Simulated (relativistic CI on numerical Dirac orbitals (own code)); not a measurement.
Sg II: q coefficients and field-shift factors

Calculated at this level of theory: Dirac-Coulomb-Breit CI, separate exchange-only KLI orbitals for each configuration, valence Slater integrals scaled by 0.85, P86 correlation energy added to each configuration, derivatives by finite differences, QED left out (own radial code, finite nucleus).

Configurations in the expansion (outside the closed core [Rn] 5f14): 6d3.7s2, 6d4.7s, 6d5, 6d3.7s.7p, 6d2.7s2.7p, 6d4.7p, 6d.7s2.7p2, 6d.7s.7p3, 7s2.7p3. Double excitations out of closed p, d and f shells are left out; levels of such configurations are missing from the list, as are those of other unlisted configurations, and high levels can miss mixing partners.

With x = (α/α₀)² − 1 an excitation energy changes as ω = ω₀ + qx; K = 2q/ω₀ is the relative enhancement. Terms are leading LS components, so labels can repeat. The field-shift factor is F = δν/δ⟨r²⟩ for the transition from the lowest level.

Lowest level 6d3.7s2 4F_3/2.

```
         Level  ω₀ (cm⁻¹)  q (cm⁻¹)     K  F (GHz/fm²)
 6d4.7s 6D_1/2     2843.6     52230  36.7         -284
6d3.7s2 4F_5/2     5384.3      6063  2.25         3.38
 6d4.7s 6D_3/2     5527.1     42820  15.5         -212
6d3.7s2 4F_7/2     8973.2     13550  3.02        -26.5
 6d4.7s 6D_3/2     9265.3     39470  8.52         -181
 6d4.7s 6D_1/2     9455.6     38670  8.18         -172
 6d4.7s 6D_5/2     9632.6     65700  13.6         -324
6d3.7s2 4F_9/2    10959.7     18880  3.45        -54.6
 6d4.7s 6D_7/2    12425.4     63550  10.2         -303
6d3.7s2 4P_5/2    12776.1     28340  4.44        -94.9
 6d4.7s 6D_9/2    14374.8     52250  7.27         -243
6d3.7s2 2G_7/2    16127.7     16230  2.01          -27
6d3.7s2 2D_3/2    16376.8     19290  2.36        -36.3
```

For a near-neutral ion this model can misplace configurations by up to about 10,000 cm⁻¹ (more where the count of f electrons changes) and terms by 10 to 25 % of their spread. Rates follow the energies as ν³ (E1, M1) or ν⁵ (E2), so they and the lifetimes can be off by large factors. The fine structure of a lone outer electron comes out too small, for d and f at times inverted, and misplaced configurations move strength between like terms.
